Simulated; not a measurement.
Relaxation path of GeH4 (multiplicity 3). Method: r2SCANh/def2-TZVP, unrestricted.

```xyz
5

Ge     0.0149    -0.0148    -0.0180
H     -0.6085    -0.8573    -1.0898
H      0.5687    -0.8543     1.1380
H     -1.0626     0.9018     0.5532
H      1.0875     0.8245    -0.5834
```
Charge 0, spin multiplicity 3.

Energy above the end point at the optimiser's evaluations (trial steps that it rejected included):

```
evaluation | kcal/mol
        1 | ############################## 103.02
        2 | ############### 52.66
        3 | ######## 27.44
        4 | ##### 15.64
        5 | ### 9.61
        6 | # 4.47
        7 |  0.97
        8 |  0.49
        9 |  0.34
       10 |  0.20
       11 |  0.07
       12 |  0.04
       13 |  0.01
       14 |  0.01
       15 |  0.01
       16 |  0.00
       17 |  0.00
       18 |  0.00
       19 |  0.00
```

Distances along the way (Å):

```
evaluation  H3–H4  Ge1–H3
----------  -----  ------
1            2.47    1.53
4            2.85    2.53
8            3.20    3.51
11           3.61    3.91
15           4.12    4.43
19           4.15    4.45
```

Outcome: it ends as separated GeH3 + H (closest contact H3···H4 4.1 Å), SMILES [GeH3].[H]; not converged to a minimum (a soft mode at 28i cm⁻¹ is left) (C1). Which piece holds the spin is not read from the run. Distances between the pieces and their soft modes are only loosely converged. At this level the state lies 86.7 kcal/mol above the end found at multiplicity 1. <S²> = 2.00.
